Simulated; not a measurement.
`F[SiH2][NH][AlH2]` + `O[SiH3]` → `F[SiH2]O[SiH3]` + `[NH2][AlH2]` at 400 K and 1 bar (ligand exchange at the Si–N bond).

Gas-phase electronic energies from the program, PBE0-D4/def2-TZVP geometries. CCSD(T)/CBS is the MP2 limit (def2-TZVPP, def2-QZVPP) plus CCSD(T) − MP2 in def2-TZVPP, frozen cores. This one scheme is used for every species. One conformer a species, not always the lowest.

```
            species  CCSD(T)/CBS energy (Eh)  H − E (kJ/mol)  S (J/(mol·K))
`F[SiH2][NH][AlH2]`               -688.71689           163.0          366.7
          `O[SiH3]`               -366.69042           120.0          276.4
   `F[SiH2]O[SiH3]`               -756.28164           162.5          380.9
      `[NH2][AlH2]`               -299.14566           122.0          272.0
```

H − E and S are ideal-gas, rigid-rotor, harmonic terms from PBE0-D4/def2-TZVP, for one conformer and one mirror image of each species. 1 Eh = 2625.50 kJ/mol, R = 8.31446 J/(mol·K).

By hand: ΔE, ΔH, ΔS and ΔG.

ΔE = (-756.28164) + (-299.14566) − (-688.71689) − (-366.69042) = -0.01999 Eh = -52.5 kJ/mol. Δ(H − E) = 162.5 + 122.0 − 163.0 − 120.0 = 1.5, so ΔH = -51.0 kJ/mol. ΔS = 380.9 + 272.0 − 366.7 − 276.4 = 9.8 J/(mol·K). ΔG = -51.0 − 400 × (9.8)/1000 = -54.9 kJ/mol.

By hand: the equilibrium constant, and the temperature at which ΔG would vanish if ΔH and ΔS stayed fixed.

log₁₀ K = −ΔG/(RT ln 10) = 7.2. ΔH and −TΔS have one sign here, so there is no such temperature.

The number of gas molecules stays the same, so ΔS is small and ΔH decides. A doubt of 5 kJ/mol in ΔE shifts log₁₀ K by 0.7 here. Other conformers and mirror images would add mixing entropy, several J/(mol·K) or more a flexible species. Modes under 60 cm⁻¹, often nearly free rotors, make the harmonic entropy too high. These are equilibria of isolated gas molecules and say nothing of rates. Largest T1 diagnostic: 0.012 (customary marks: 0.02 for closed shells, 0.045 for open ones).

ΔS is within the doubt of such terms, so its sign, and with it that verdict, could turn.

Wall times of runs on species here (6 to 9 atoms): PBE0-D4/def2-TZVPP single point (4 runs), 1 to 3.8 s each; PBE0-D4/def2-TZVP relaxation (4 runs), 6 to 56 s each; MP2/def2-QZVPP single point (3 runs), 4.3 to 23 s each; CCSD(T)/def2-TZVPP single point (4 runs), 5.5 to 67 s each; PBE0-D4/def2-TZVP vibrational analysis (4 runs), 22 s to 2.1 min each; CCSD(T)/def2-QZVPP single point, 77 s. They ran on 2 threads of Arm Neoverse V2 (where recorded). Some hosts were shared, and the program was a development build.
